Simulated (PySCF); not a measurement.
An EPR job on `BrB[C-]1[CH]C=CO1` [radical].

Method: UKS B3LYP, def2-TZVP with a decontracted core on Br, pcH-1 on B C H O, non-relativistic, mean-field spin-orbit, GIAO (PySCF 2.14.0). Geometry: GFN2-xTB. A driver script takes a list of jobs; this job's settings line and coordinates (Å) are shown.

Input:
```
{"job": {"kind": "epr", "basis": "pcH-1"}, "charge": -1, "multiplicity": 2}
Br     3.227551     1.033956    -0.076903
B      2.018304    -0.467119     0.303939
C      0.562541    -0.228138     0.270246
C     -0.211151     0.927857     0.004147
C     -1.557010     0.573725     0.111621
C     -1.604368    -0.754525     0.432262
O     -0.338795    -1.275704     0.537398
H      2.558728    -1.491370     0.543134
H      0.183456     1.898487    -0.236802
H     -2.411993     1.215477    -0.028916
H     -2.421839    -1.429975     0.608422
```

Output:
```
UKS, coarse grid
  cycle   1  E = -2829.03605092  |g| = 1.61e+00
  cycle   2  E = -2828.96233201  |g| = 8.07e-01
  cycle   3  E = -2829.00988811  |g| = 6.26e-01
  cycle   4  E = -2829.15483819  |g| = 1.24e-01
  cycle   5  E = -2829.15977752  |g| = 3.78e-02
  cycle   6  E = -2829.16041015  |g| = 1.33e-02
  cycle   7  E = -2829.16049602  |g| = 5.56e-03
  cycle   8  E = -2829.16051406  |g| = 1.68e-03
  cycle   9  E = -2829.16051430  |g| = 1.04e-03
  cycle  10  E = -2829.16051763  |g| = 5.02e-04
UKS, final grid
  cycle   1  E = -2829.16052281  |g| = 5.94e-04
  cycle   2  E = -2829.16052247  |g| = 1.03e-03
  cycle   3  E = -2829.16052303  |g| = 9.15e-05
  cycle   4  E = -2829.16052304  |g| = 7.49e-05
  cycle   5  E = -2829.16052305  |g| = 2.88e-05
E = -2829.16052305 Eh   <S^2> = 0.7649 (exact 0.7500)
g shifts (ppm)      1          2          3
  rmc          -144       -144       -144
  gc             -7         30         31
  oz_so        -905       4141      14981
  total       -1056       4027      14868
hyperfine (MHz)  atom isotope    a_iso     a_fc   dipolar eigenvalues
    0  79Br      -6.75      -4.38    -51.78    -24.58     76.36
    1   11B      35.51      34.82    -28.60    -28.11     56.71
    2   13C     -35.78     -35.80     -6.84      2.50      4.34
    3   13C      24.50      24.55    -22.31    -22.07     44.38
    4   13C     -22.03     -22.04    -14.43      6.90      7.53
    5   13C      21.34      21.34    -22.15    -20.77     42.92
    6   17O     -13.60     -13.81    -39.27     18.69     20.58
    7    1H     -35.72     -35.89    -14.22      2.25     11.97
    8    1H     -19.10     -19.11     -9.84     -0.57     10.41
    9    1H       5.20       5.20     -2.47     -0.10      2.58
   10    1H     -19.07     -19.08    -11.08      0.02     11.06
```

rmc, gc and oz_so are the mass-correction, gauge-correction and orbital-Zeeman/spin–orbit parts of the g shift along its three principal axes; a_iso is the isotropic hyperfine coupling and a_fc its Fermi-contact part. The program numbers atoms from 0.

**Question.** Get g_iso from the total shifts.

**Answer.** Their mean is 5946 ppm; added to g_e = 2.002319 it gives 2.00827.

Main results: ⟨S²⟩ 0.765; g_iso 2.0083.

 Scalar relativity, which matters for contact couplings of copper and heavier atoms, is left out. Whether the extra electron is bound in the gas phase wasn't checked; a finite basis holds it in any case.

**Question.** Estimate the wall time. Hardware: an Arm Neoverse V2 with one thread, shared host.

**Answer.** About 1.9 min.

One conformer stands for the species.
Labels such as C1 count atoms from 1, the log's own numbers from 0.
